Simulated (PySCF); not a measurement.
Removing the step error of a finite difference

System: Be(NH$_{2}$)(NMe$_{2}$), C$_{2}$H$_{8}$BeN$_{2}$, singlet, at a GFN2-xTB geometry (such geometries of metal compounds can be far from the true shape). Level: HF/6-31G, polarisability in PySCF. Sums are taken with unrounded values, so a last digit can differ.

Second differences of the energy in a field along z gave a polarisability along z of 41.766 bohr³ at step 0.005 and 41.866 bohr³ at step 0.02 (atomic units).

Extrapolate to zero step.

The leading error of a symmetric difference goes as h², so A(h) = A0 + c h². Then c = (41.866 - (41.766))/(0.02² - 0.005²) = 266 (atomic units) and A0 = 41.766 - c × 0.005² = 41.759 bohr³. The analytic value from the same program and level is 41.759 bohr³: the smaller step missed it by 0.007, the extrapolation by 0.000.
